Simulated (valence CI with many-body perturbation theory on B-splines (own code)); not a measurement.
**Valence orbitals of Pa78+**

Calculated by valence CI with perturbative core correlation (CI+MBPT): three valence electrons over a frozen Dirac-Fock core [Ne], a basis of 11 s, 11 p, 9 d, 7 f, 5 g, 2 h, 1 i functions for each j, with the one-electron correlation potential Σ1 (screened to all orders), the two-electron term Σ2, the three-electron term Σ3, Breit, model QED; selected single and double excitations, second order for the rest (own B-spline code, finite nucleus).

No measured spectrum was set against this ion. As an estimate, large intervals hold to a few tenths of a per cent, small ones and those within an open d or f shell to about a per cent.

These are the spectroscopic orbitals of the CI (the correlating ones are not listed), shaped by the core and the other valence electrons. h is the expectation value of the core's Dirac-Fock operator, without the valence repulsion; Σ1 is computed up to l = 3 at one energy for each symmetry, that of its lowest orbital but kept below the first core excitation, so for empty shells it is not the orbital's own correlation shift; Breit and QED include the response of the core.

```tsv
Orbital	h (hartree)	Σ1 (cm⁻¹)	Breit (cm⁻¹)	QED (cm⁻¹)	⟨r⟩ (bohr)
3s1/2	-435.87	-8444	105379	93196	0.1392
4s1/2	-235.44	-2863	40486	37337	0.2594
5s1/2	-146.85	-1319	19193	18287	0.4182
6s1/2	-100.19	-721	10705	10290	0.6146
3p1/2	-427.57	-11282	177816	13618	0.1296
4p1/2	-232.02	-3773	68434	5432	0.2514
5p1/2	-145.15	-1749	32517	2687	0.4113
6p1/2	-99.222	-959	18197	1519	0.6089
3p3/2	-389.71	-8396	84579	17781	0.1441
4p3/2	-216.54	-3018	33564	7282	0.2707
5p3/2	-137.38	-1442	19048	3660	0.4355
6p3/2	-94.795	-805	10816	2093	0.6381
3d3/2	-380.67	-10995	76109	-1477	0.1221
4d3/2	-213.09	-3204	28220	-301	0.2504
5d3/2	-135.7	-1447	13527	-91.7	0.4166
3d5/2	-372.46	-8791	36187	2633	0.1264
4d5/2	-209.55	-2538	13045	1365	0.2557
5d5/2	-133.88	-1150	6494	747	0.4231
4f5/2	-207.81	-2631	2954	-521	0.2211
5f5/2	-133.01	-1284	2028	-267	0.3893
4f7/2	-206.27	-2388	997	329	0.2238
5f7/2	-132.21	-1155	675	170	0.3924
5g7/2	-132.08		72.2	-142	0.3435
5g9/2	-131.61		18.7	109	0.3455
```

Among the shells of the start configuration 3s2 3p1, Σ1 is largest in size for 3p1/2, where it is 0.012 % of h.

Lowest root of each symmetry, sizes in configuration state functions:

```csv
J,Parity,Roots,Reference,Variational,Second order,Change by selected CI (cm⁻¹),Change by second order (cm⁻¹)
1/2,even,9,59,7161,4616,-9114,0
3/2,even,13,92,12178,5255,-5805,0
5/2,even,12,94,13844,7393,-7126,-1
7/2,even,6,67,12076,13968,-7989,-2
9/2,even,3,41,8793,10196,-7347,-3
1/2,odd,8,56,6856,3016,-8878,0
3/2,odd,12,90,11650,9241,-7726,-1
5/2,odd,10,86,13067,8158,-8313,-1
7/2,odd,5,63,11410,10212,-8876,-2
9/2,odd,2,33,8119,5818,-4932,-3
```

Time and hardware: the calculation behind this took 2.7 min of wall time on one thread of AMD EPYC 7R43 (Zen 3). The host was shared with other jobs.
